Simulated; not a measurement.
Program: an electronic-structure code.

input.yaml

```yaml
crystal:
  periodic: [false, false, false]
  atoms:
    - { symbol: Al, position_ang: [-0.5591, 1.1492, 1.1771] }
    - { symbol: "N", position_ang: [0.6722, -0.4043, 0.1376] }
    - { symbol: C, position_ang: [0.1905, -1.6308, -0.468] }
    - { symbol: Cl, position_ang: [-2.4965, 0.5634, 1.172] }
    - { symbol: Cl, position_ang: [0.5545, 2.2036, 2.4864] }
    - { symbol: H, position_ang: [0.4451, 0.6875, -0.6087] }
    - { symbol: O, position_ang: [-0.0146, 1.8665, -0.8086] }
    - { symbol: H, position_ang: [1.6621, -0.4636, 0.3446] }
    - { symbol: H, position_ang: [-0.8852, -1.5535, -0.6257] }
    - { symbol: H, position_ang: [0.6732, -1.8142, -1.4347] }
    - { symbol: H, position_ang: [0.3787, -2.4964, 0.1752] }
    - { symbol: H, position_ang: [-0.6209, 1.8928, -1.5471] }
magnetization:
  spin_polarized: true
basis:
  gaussian: { orbitals: STO-3G }
hamiltonian:
  xc: blyp
  dispersion: d4
md:
  timestep: 0.5
  n_steps: 25
  ensemble: nve
  temperature: 30000.0
  initial_velocities: maxwell_boltzmann
  seed: 898945
```

Launched with:

```bash
$ dft run input.yaml --threads 1 --pin off --max-ram 2048MiB --backend cpu --events-out ev --progress --plain --runs-dir out
```

Question: Is this a sound run?

Answer: The starting temperature is far beyond what bonds survive. The program accepted the input, but its numbers aren't properties of this system. The run was cut off at its time limit.

```
md step     0: t =     0.00 fs  T = 30000.0 K  F+E_penalty+E_count = -35899.58288473 eV  E_kin = 38.778000 eV  conserved = -35860.80488505 eV  (25 SCF iters)
[... lines left out ...]
Error: SIGTERM received: run cancelled behind 403 evaluations of the mean field
```

The BLYP-D4/STO-3G dynamics run behind this (12 atoms in its input) was stopped at its time limit after 90 s of wall time on one thread of Intel Xeon 6975P-C (Granite Rapids), with a peak memory of 0.15 GiB. The host was shared, and the program was a development build.
